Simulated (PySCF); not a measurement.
Isomers of C9H11P, mass 150.060 u with the commonest isotopes. Computed with PBE0/pcSseg-1 in PySCF (dipole) on a GFN2-xTB geometry, gas phase. One conformer each, none proved a minimum here; rigid rotors.

Question: Order these by rotational constant B, smallest first.
A. `CC=P12C=CC(C=C1)C=C2`
B. `[cH:1]1[cH:2][cH:3][c:4]([CH:5]2[CH2:6][PH:7][CH2:8]2)[cH:9][cH:10]1` with C3–C4–C5–C6 -124°, C4–C5–C6–P7 -142°, C5–C6–P7–C8 16°, C6–P7–C8–C5 -16°, C4–C5–C8–P7 142°
C. `[CH3:1][c:2]1[cH:3][p:4][cH:5][cH:6][c:7]1[CH:8]1[CH2:9][CH2:10]1` with C6–C7–C8–C9 -32°
D. `[CH3:1][c:2]1[cH:3][cH:4][cH:5][c:6]([P:7]2[CH2:8][CH2:9]2)[cH:10]1` with C5–C6–P7–C8 68°
E. `[CH3:1]/[CH:2]=[P:3]/[c:4]1[cH:5][cH:6][c:7]([CH3:8])[cH:9][cH:10]1` with C2–P3–C4–C5 46°
F. `[CH3:1][c:2]1[cH:3][c:4]([CH:5]2[CH2:6][CH2:7]2)[cH:8][cH:9][p:10]1` with C3–C4–C5–C6 -144°

Answer: E (543.0 MHz), B (598.6 MHz), F (718.8 MHz), D (746.3 MHz), C (839.4 MHz), A (957.1 MHz).

Question: Order these by out-of-plane moment Σ m c² = (Ia + Ib − Ic)/2, smallest first.
A. `[CH3:1][c:2]1[cH:3][c:4]([CH:5]2[CH2:6][CH2:7]2)[cH:8][cH:9][p:10]1` with C3–C4–C5–C6 -144°
B. `[cH:1]1[cH:2][cH:3][c:4]([CH:5]2[CH2:6][PH:7][CH2:8]2)[cH:9][cH:10]1` with C3–C4–C5–C6 -124°, C4–C5–C6–P7 -142°, C5–C6–P7–C8 16°, C6–P7–C8–C5 -16°, C4–C5–C8–P7 142°
C. `[CH3:1][c:2]1[cH:3][p:4][cH:5][cH:6][c:7]1[CH:8]1[CH2:9][CH2:10]1` with C6–C7–C8–C9 -32°
D. `[CH3:1][c:2]1[cH:3][cH:4][cH:5][c:6]([P:7]2[CH2:8][CH2:9]2)[cH:10]1` with C5–C6–P7–C8 68°
E. `[CH3:1]/[CH:2]=[P:3]/[c:4]1[cH:5][cH:6][c:7]([CH3:8])[cH:9][cH:10]1` with C2–P3–C4–C5 46°
F. `CC=P12C=CC(C=C1)C=C2`

Answer: C (19.83 u·Å²), A (21.35 u·Å²), E (22.01 u·Å²), D (42.98 u·Å²), B (43.95 u·Å²), F (98.68 u·Å²).

Question: Order these by rotational constant A, smallest first.
A. `[CH3:1]/[CH:2]=[P:3]/[c:4]1[cH:5][cH:6][c:7]([CH3:8])[cH:9][cH:10]1` with C2–P3–C4–C5 46°
B. `[CH3:1][c:2]1[cH:3][c:4]([CH:5]2[CH2:6][CH2:7]2)[cH:8][cH:9][p:10]1` with C3–C4–C5–C6 -144°
C. `[CH3:1][c:2]1[cH:3][cH:4][cH:5][c:6]([P:7]2[CH2:8][CH2:9]2)[cH:10]1` with C5–C6–P7–C8 68°
D. `[CH3:1][c:2]1[cH:3][p:4][cH:5][cH:6][c:7]1[CH:8]1[CH2:9][CH2:10]1` with C6–C7–C8–C9 -32°

Answer: D (2195 MHz), C (2337 MHz), B (2465 MHz), A (3568 MHz).

```json
{"SMILES": "Cc1cc(C2CC2)ccp1", "point group": "Cs", "Ia (u·Å²)": "205.06", "Ib (u·Å²)": "703.08", "Ic (u·Å²)": "865.45", "κ": "-0.86", "μa (D)": "2.09", "μb (D)": "1.16", "μc (D)": "0.00"}
{"SMILES": "C/C=P/c1ccc(C)cc1", "point group": "C1", "Ia (u·Å²)": "141.64", "Ib (u·Å²)": "930.80", "Ic (u·Å²)": "1028.41", "κ": "-0.97", "μa (D)": "0.82", "μb (D)": "1.28", "μc (D)": "0.67"}
{"SMILES": "Cc1cpccc1C1CC1", "point group": "C1", "Ia (u·Å²)": "230.28", "Ib (u·Å²)": "602.08", "Ic (u·Å²)": "792.69", "κ": "-0.74", "μa (D)": "2.52", "μb (D)": "0.42", "μc (D)": "0.25"}
{"SMILES": "Cc1cccc(P2CC2)c1", "point group": "C1", "Ia (u·Å²)": "216.23", "Ib (u·Å²)": "677.20", "Ic (u·Å²)": "807.47", "κ": "-0.86", "μa (D)": "0.89", "μb (D)": "0.25", "μc (D)": "1.23"}
{"SMILES": "c1ccc(C2CPC2)cc1", "point group": "Cs", "Ia (u·Å²)": "144.41", "Ib (u·Å²)": "844.30", "Ic (u·Å²)": "900.81", "κ": "-0.97", "μa (D)": "1.06", "μb (D)": "0.77", "μc (D)": "0.00"}
{"SMILES": "CC=P12C=CC(C=C1)C=C2", "point group": "C1", "Ia (u·Å²)": "208.97", "Ib (u·Å²)": "528.01", "Ic (u·Å²)": "539.61", "κ": "-0.97", "μa (D)": "3.06", "μb (D)": "0.68", "μc (D)": "0.63"}
```

Run times: 6 timed runs behind this (PBE0/pcSseg-1 NMR shielding; inputs of 21 atoms) took 48 s to 2.9 min of wall time each (median 2 min), on one thread of Arm Neoverse N1 or Intel Xeon 6975P-C (where recorded). Some hosts were shared, so the times are rough.
